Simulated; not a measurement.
Relative stability

The two ends of one reaction step of CH6AlNS, singlet (PBE0-D4/def2-TZVP).

A:

Al1  (-1.638, 0.596, -0.035)
N2  (0.391, 0.537, -0.009)
C3  (0.921, -0.827, 0.176)
S4  (-2.214, 0.620, -1.986)
H5  (0.587, 0.860, -0.957)
H6  (-2.002, 0.558, 1.507)
H7  (0.835, 1.180, 0.640)
H8  (2.006, -0.860, 0.072)
H9  (0.645, -1.189, 1.167)
H10  (0.469, -1.475, -0.575)
(Å)

B:

| atom | x (Å) | y (Å) | z (Å) |
| --- | --- | --- | --- |
| Al1 | -1.2874 | 0.8612 | 0.2012 |
| N2 | 0.2060 | 0.1453 | 0.8135 |
| C3 | 1.1993 | -0.6844 | 0.1699 |
| S4 | -1.9240 | 0.5634 | -1.8718 |
| H5 | -0.8636 | -0.1966 | -2.1948 |
| H6 | -2.1795 | 1.7336 | 1.1639 |
| H7 | 0.4383 | 0.3248 | 1.7798 |
| H8 | 2.1909 | -0.2171 | 0.1619 |
| H9 | 1.2957 | -1.6660 | 0.6483 |
| H10 | 0.9244 | -0.8644 | -0.8719 |

Computed with an electronic-structure code (basis: def2-TZVPP); correlated methods freeze the cores. B3LYP uses VWN-RPA correlation.

Which structure is lower at CCSD(T), and by how much? (An estimate is asked for; the value comes from the calculation.)

Computed: B, by 0.558 eV (electronic energy, against the other). By their contacts, A is CH₆AlNS ([CH3][NH2][AlH][S]) and B is CH₆AlNS ([CH3][NH][AlH][SH]).

All methods give the same order:

```csv
method,E(B) − E(A) (eV)
SPW92,-0.472
PBE-D4,-0.480
BLYP-D4,-0.536
r2SCAN-D4,-0.511
B97M-V,-0.514
PBE0-D4,-0.505
B3LYP-D4,-0.558
r2SCAN0-D4,-0.521
BHLYP-D4,-0.585
CAM-B3LYP-D4,-0.618
wB97X-V,-0.609
wB97M-V,-0.557
B2PLYP,-0.555
PBE-QIDH,-0.530
RPA on PBE,-0.581
HF,-0.595
MP2,-0.551
CCSD,-0.592
CCSD(T),-0.558
```

No T1 diagnostic of these runs exceeds 0.013.

Labels in which every atom is bracketed show which atoms are joined, not bond orders.

For scale, one of the runs: CCSD(T)/def2-TZVPP, 230 basis functions, launched by `dft run in.yaml --threads 4 --pin off --events-out ev --progress --plain --max-ram 9574MiB`. Time: 59 s of wall clock on 4 CPU threads of an Arm Neoverse V1; the host was shared. Peak host memory: 3.7 GiB.
